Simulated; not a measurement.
Consider the redistribution: `[F][Ti]([F])([F])[Cl]` + `C[O][Ge]([F])([F])[SeH]` → `[F][Ti]([F])([Cl])[SeH]` + `C[O][Ge]([F])([F])[F]`.

Program: an electronic-structure code. Geometries: PBE0-D4/def2-TZVP. ΔE: electronic, gas phase. CBS: MP2 limit from def2 TZ/QZ plus the TZ coupled-cluster correction, frozen cores. Functionals use def2-TZVPP. For Ge, Se, Ti outer-core shells are correlated without core-valence functions, which leaves a few kJ/mol of doubt a bond. Scalar relativity is left out up to krypton. Each species was taken in one conformer, which may not be the lowest.

| level | ΔE (kJ/mol) | difference from CCSD(T)/CBS |
| --- | --- | --- |
| PBE-D4 | 80.1 | 16.0 |
| r2SCAN-D4 | 73.3 | 9.2 |
| ωB97M-V | 79.0 | 14.9 |
| B2PLYP | 64.5 | 0.4 |
| PBE | 79.8 | 15.7 |
| HF/def2-TZVPP | 71.6 | 7.5 |
| MP2/def2-TZVPP | 56.0 | -8.1 |
| SCS-MP2/def2-TZVPP | 59.0 | -5.1 |
| CCSD(T)/def2-TZVPP | 63.0 | -1.1 |
| SCS-MP2/def2-QZVPP | 58.8 | -5.3 |
| CCSD(T)/CBS | 64.1 | 0 |

Largest T1 diagnostic among the species: 0.024, so the coupled-cluster value is less sure than usual.

In def2-TZVPP, CCSD(T) changes the Hartree–Fock value by −8.6 kJ/mol (the triples alone add −6.3 kJ/mol) and MP2 changes it by −15.5 kJ/mol. From PBE to PBE0 (25 % exact exchange), in def2-TZVPP and without D4, ΔE moves by −4.1 kJ/mol.

CCSD(T)/CBS has its own doubt, a few kJ/mol and more with outer-core shells, so smaller differences from it don't rank the levels.

Wall-clock times of runs on species here (5 to 10 atoms): PBE-D4/def2-TZVPP single point (4 runs), 1.7 to 17 s each on 2 to 4 threads, plus one NVIDIA H100 GPU for one of the runs; PBE0-D4/def2-TZVP vibrational analysis (2 runs), 32 s to 2.2 min each on 4 threads. They ran on AMD EPYC 7R13 or Arm Neoverse V2 (where recorded). Some hosts and some GPUs were shared with other jobs. The program was a development build.
